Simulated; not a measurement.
def2 core potentials replace the inner electrons of Sn.

Cartesian coordinates (Å):
SMILES: C[N](C)[Sn]([N](C)C)[N](C)C
```xyz
28

C      2.9536    -0.8895     0.2392
N      1.5880    -0.9129    -0.2039
C      1.2989    -1.9702    -1.1321
Sn     0.0904    -0.1799     1.0711
N      0.0220     1.8030     0.3849
C      1.1086     2.3428    -0.3834
C     -0.6822     2.7853     1.1607
N     -1.5896    -0.9292     0.0608
C     -2.1171    -2.2097     0.4402
C     -2.5748    -0.0332    -0.4763
H      3.1263    -0.0613     0.9460
H      3.6368    -0.7351    -0.6200
H      3.2808    -1.8267     0.7380
H      0.2455    -1.9173    -1.4439
H      1.4891    -2.9874    -0.7266
H      1.9345    -1.8703    -2.0349
H      1.8890     2.8409     0.2320
H      1.5898     1.5428    -0.9652
H      0.7325     3.1095    -1.0906
H     -0.0407     3.3300     1.8862
H     -1.1304     3.5531     0.4984
H     -1.5064     2.3240     1.7294
H     -2.5486    -2.7272    -0.4401
H     -2.9241    -2.1559     1.2017
H     -1.3242    -2.8601     0.8443
H     -2.1000     0.9164    -0.7642
H     -3.4051     0.1940     0.2269
H     -3.0425    -0.4761    -1.3787
```
Charge 0, spin multiplicity 2.

Computed with frozen-core CCSD(T)/def2-SVP // PBE0-D3(BJ)/def2-SVP.

The HF energy is -614.00987 Ha and the MP2 correlation energy is -1.49022 Ha.

**Question.** Estimate the CCSD correlation energy, the (T) correction, the total energy and the T1 diagnostic.

**Answer.** 
```json
{
  "CCSD correlation energy": "-1.60512 Ha",
  "(T) correction": "-0.05369 Ha",
  "CCSD(T) total energy": "-615.66868 Ha",
  "T1 diagnostic": "0.019"
}
```
